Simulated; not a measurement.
Reactions of `C[SiH](O)O[SiH2]O`.

Gas-phase electronic energies from the program, PBE0-D4/def2-TZVP geometries. CCSD(T)/CBS is the MP2 limit (def2-TZVPP, def2-QZVPP) plus CCSD(T) − MP2 in def2-TZVPP, frozen cores. This one scheme is used for every species. DFT in def2-TZVPP. Each species was taken in one conformer, which may not be the lowest.

| reaction | CCSD(T)/CBS(def2) (eV) |
| --- | --- |
| `C[SiH](O)O[SiH2]O` + `NBO` → `OBN[SiH2]O` + `C[SiH](O)O` | 0.78 |
| `C[SiH](O)O[SiH2]O` + CH₃NH₂ → `CN[SiH](C)O` + `O[SiH2]O` | ? |
| `C[SiH](O)O[SiH2]O` + `CO[SiH2]S` → `CO[SiH2]S[SiH2]O` + `C[SiH](O)O` | ? |
| `C[SiH](O)O[SiH2]O` + `C=N[SiH2]C` → `C=N[SiH2][SiH2]O` + `CO[SiH](C)O` | 2.55 |
| `C[SiH](O)O[SiH2]O` + `O[SiH](Cl)Cl` → `O[SiH2]O[SiH](Cl)Cl` + `C[SiH](O)O` | ? |
| `C[SiH](O)O[SiH2]O` + `N[SiH3]` → `O[SiH2]N[SiH3]` + `C[SiH](O)O` | 0.55 |
| `C[SiH](O)O[SiH2]O` + `O[SiH](O)F` → `C[Si@H](O)O[Si@@H](O)F` + `O[SiH2]O` | -0.05 |
| `C[SiH](O)O[SiH2]O` + `NC=O` → `C[SiH](O)C(N)=O` + `O[SiH2]O` | 1.43 |
| `C[SiH](O)O[SiH2]O` + `PS` → `O[SiH2]PS` + `C[SiH](O)O` | 1.11 |
| `C[SiH](O)O[SiH2]O` + `N[SiH](O)F` → `C[Si@H](O)N[Si@@H](O)F` + `O[SiH2]O` | 0.54 |

Fill in the missing values. (Estimate.)

Computed: `C[SiH](O)O[SiH2]O` + CH₃NH₂ → `CN[SiH](C)O` + `O[SiH2]O`: +0.68 eV; `C[SiH](O)O[SiH2]O` + `CO[SiH2]S` → `CO[SiH2]S[SiH2]O` + `C[SiH](O)O`: +0.43 eV; `C[SiH](O)O[SiH2]O` + `O[SiH](Cl)Cl` → `O[SiH2]O[SiH](Cl)Cl` + `C[SiH](O)O`: +0.01 eV.

Largest T1 diagnostic: 0.016, for `NC=O`.

Wall-clock times of runs on species here (5 to 15 atoms): PBE0-D4/def2-TZVPP single point (24 runs), 0.3 to 13 s each on 2 to 4 threads, plus one NVIDIA H100 GPU for 7 of the runs; PBE0-D4/def2-TZVP vibrational analysis (15 runs), 7 s to 3.7 min each on 2 to 4 threads, plus one NVIDIA H100 GPU for one of the runs. They ran on various AMD EPYC, Arm Neoverse and Intel Xeon processors (where recorded). Some hosts and some GPUs were shared, and the program was a development build.
